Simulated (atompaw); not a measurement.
Building the PAW (atompaw) potential for fluorine (F) (PBEsol, scalar-relativistic).

| Item | Value |
| --- | --- |
| Element | fluorine |
| Generator | atompaw 4.2.0.5 |
| Type | PAW |
| Functional | PBEsol |
| Relativity | scalar-relativistic |
| Frozen core | [He] |
| Valence charge | 7 |
| Reference configuration | 2s2 2p5 |
| Partial waves | 2s (bound): rc 0.75 bohr; 2s channel at -0.5 Ry: rc 0.75 bohr; 2p (bound): rc 1.60 bohr; 2p channel at -0.15 Ry: rc 1.60 bohr |
| Local potential | troulliermartins scheme with l = 2 at 0 Ry, radius 1.45 bohr |
| Core correction | smooth core density matched at 1.40 bohr |
| Augmentation charge | besselshape compensation charge, radius 1.35 bohr; PAW radius 1.60 bohr; waves and projectors: custom rrkj vanderbiltortho |

All-electron outer shells of the reference configuration (PBEsol, scalar-relativistic, ld1.x):

```csv
shell,level (eV),outermost node (bohr),outermost maximum (bohr)
1s,-661.16,–,0.11
2s,-29.72,0.24,0.76
2p,-11.05,–,0.71
```

(1) Estimate the cutoffs (Ry, on a coarse ladder) from which the occupation-weighted sum of valence levels, in a spherical-Bessel basis at the reference potential, stays within 10 and 1 mRy of its value at 400 Ry.

(2) What does a ghost test show?

(3) Is the overlap operator S = 1 + Σ q|β⟩⟨β| positive definite (Bessel basis up to 400 Ry)?

## Answers

(1) 45 Ry and 70 Ry.

(2) No extra level below or beside the all-electron valence levels (s, p, d, f tested).

(3) Yes: its lowest eigenvalue is 0.57 (s channel).

Run time: the atompaw run behind this needed 1.2 s of wall time on one thread (processor not recorded).
